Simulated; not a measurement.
The numbers below are computed, except where a source is named.
Problem. These are the eigenvalues of the occupied orbitals of an atom or ion with whole-number occupations (eV). Level of theory: scalar-relativistic Kohn-Sham, LDA (Slater exchange, Perdew-Wang correlation), spin-polarised, spherical densities, point nucleus (a radial shooting solver on a logarithmic mesh with Libxc functionals).

orbital  eigenvalue
1s up     -214477.0
1s down   -214476.9
2s up     -44533.08
2s down   -44533.07
2p up     -32095.68
2p down   -32095.67
3s up     -12034.83
3s down   -12034.82
3p up     -8744.582
3p down   -8744.570
3d up     -6981.999
3d down   -6981.989
4s up     -3508.121
4s down   -3508.107
4p up     -2449.606
4p down   -2449.591
4d up     -1780.692
4d down   -1780.677
4f up     -1178.244
4f down   -1178.229
5s up     -952.1231
5s down   -952.0979
5p up     -596.6058
5p down   -596.5796
5d up     -349.2373
5d down   -349.2051
6s up     -194.8415
6s down   -194.7779
5f up     -125.5774
5f down   -125.5357
6p up      -94.4345
6p down    -94.3583
6d up      -26.5047
6d down    -26.2668
7s up      -22.4988
7s down    -21.8782
7p up       -5.7593
7p down     -4.8761

Which element is it, and in what charge state? The configuration may be excited. Open shells, if any, are filled with parallel spins first.

Solution. Z = 116, livermorium, charge 0: Lv in [Rn] 5f14 6d10 7s2 7p4. The list shows which subshells hold electrons but not how many an open one holds; the 1s level, -7881.9 hartree, gives Z - s = 125.6 by -(Z - s)^2/2, which with screening and relativity narrows Z to a few neighbours, and the depths of the outer levels then fix element, charge and occupations together.

The run behind this needed 0.36 s of wall time on one thread (processor not recorded).
